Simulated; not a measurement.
Consider the redistribution: `C#[C][GeH2][SbH2]` + `O[SiH3]` → `[OH][SbH2]` + `C#[C][GeH2][SiH3]`.

Isolated molecules relaxed with PBE0-D4/def2-TZVP; ΔE leaves out vibrations. CCSD(T)/CBS is the MP2 limit (def2-TZVPP, def2-QZVPP) plus CCSD(T) − MP2 in def2-TZVPP, frozen cores. Functionals use def2-TZVPP. def2 core potentials past Kr. For Ge, Sb outer-core shells are correlated without core-valence functions, which leaves a few kJ/mol of doubt a bond. Scalar relativity is left out up to krypton.

`C#[C][GeH2][SbH2]`:

```xyz
9

C    -0.492    1.697   -1.987
C    -0.461    0.720   -1.281
Ge   -0.378   -0.769   -0.102
Sb    0.390    0.150    2.229
H    -0.523    2.554   -2.620
H    -1.787   -1.375    0.000
H     0.589   -1.801   -0.701
H     1.999    0.265    1.669
H     0.663   -1.441    2.794
```

`O[SiH3]`:

```xyz
6

O    -0.851    0.639   -0.714
Si    0.283   -0.034    0.274
H    -1.331    0.058   -1.305
H    -0.315   -1.042    1.191
H     0.853    1.085    1.058
H     1.360   -0.707   -0.504
```

`[OH][SbH2]`:

Z-matrix (Å, degrees):
```
Sb
O 1 1.974
H 1 1.713 2 94.3
H 1 1.713 2 94.3 3 90.9
H 2 0.960 1 109.6 3 134.5
```

`C#[C][GeH2][SiH3]`:

```xyz
10

C    -0.922   -2.028   -1.641
C    -0.604   -0.922   -1.281
Ge   -0.081    0.792   -0.645
Si    0.651    0.564    1.609
H    -1.207   -3.002   -1.967
H    -1.294    1.729   -0.759
H     1.039    1.314   -1.559
H     1.801   -0.375    1.667
H    -0.460    0.040    2.444
H     1.074    1.890    2.133
```

Is it downhill or uphill in electronic energy at CCSD(T)/CBS, and by how much? (Best estimate.)

Computed: Uphill: ΔE = +1.31 eV.

What do these levels give: PBE, r2SCAN, MP2/def2-TZVPP, CCSD/def2-TZVPP, MP2/def2-QZVPP, CCSD/CBS(def2)? (Best estimate.)

The calculation gave: PBE 1.15, r2SCAN 1.26, MP2/def2-TZVPP 1.43, CCSD/def2-TZVPP 1.34, MP2/def2-QZVPP 1.42, CCSD/CBS(def2) 1.33 eV.

Largest T1 diagnostic among the species: 0.014.

From PBE to PBE0 (25 % exact exchange), in def2-TZVPP and without D4, ΔE moves by +0.11 eV.

Wall-clock times of runs on species here (5 to 10 atoms): PBE0-D4/def2-TZVPP single point (4 runs), 1 to 2.9 s each; MP2/def2-QZVPP single point (4 runs), 4.3 to 21 s each; PBE0-D4/def2-TZVP relaxation (4 runs), 6 to 19 s each; PBE0-D4/def2-TZVP vibrational analysis (3 runs), 22 s to 2.2 min each; CCSD(T)/def2-TZVPP single point (4 runs), 5.5 s to 2 min each. They ran on 2 to 4 threads of Arm Neoverse V1 or virtual AMD Turin (where recorded). Some hosts were shared, so the times are rough. The program was a development build.
